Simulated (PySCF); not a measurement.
Spectrum to structure. Theory: PySCF 2.14.0, density-fitted response routines, TDDFT wB97X-D/def2-SVPD, vertical, gas phase, core orbitals frozen in the response. Geometries: GFN2-xTB, one conformer each.

```csv
state,λ (nm),f
S1,240.9,0.0000
S2,207.5,0.138
S3,193.4,0.121
S4,167.3,0.0008
S5,166.5,0.011
S6,164.1,0.061
S7,157.6,0.0003
S8,156.4,0.020
```

Triplets computed (Tamm–Dancoff): 3.81, 4.77, 5.89 eV.

**Question.** Which structure fits?
A. `C=C(COC)C(=O)O`
B. `C1CCCOCC1`
C. `C/C=C/OC(C)C`

**Answer.** A. Its S1, at 5.15 eV, is the lowest among the candidates; the nearest of the others has S1 at 6.54 eV. S1 is HOMO-2→LUMO (94%). Löwdin shares by element: HOMO carbon 41% or more, oxygen 31% or more (atoms not listed hold the other 28%); LUMO carbon 65% or more, oxygen 14% or more (atoms not listed hold the other 20%). At the same level the other candidates give, for their lowest levels:
- `C1CCCOCC1`: 168 nm (f 0.017); 156 nm (f 0.029); 153 nm (f 0.045); 148 nm (f 0.005); 143 nm (f 0.011); T1 7.25 eV; HOMO -9.05, LUMO 2.41 eV
- `C/C=C/OC(C)C`: 190 nm (f 0.020); 182 nm (f 0.108); 179 nm (f 0.166); 170 nm (f 0.006); 159 nm (f 0.055); T1 4.49 eV; HOMO -8.12, LUMO 2.42 eV

Conformer computed: `[CH2:1]=[C:2]([CH2:3][O:4][CH3:5])[C:6](=[O:7])[OH:8]`: C1–C2–C3–O4 0°, C2–C3–O4–C5 180°, C1–C2–C6–O7 0°, H–O8–C6–C2 180°.

Cost: 3 timed runs behind this (TDDFT wB97X-D/def2-SVPD; inputs of 16 to 19 atoms) needed 60 to 92 s of wall time each, on one thread of Intel Xeon at 2.7 GHz (where recorded). Some hosts were shared with other jobs, which can slow a run.
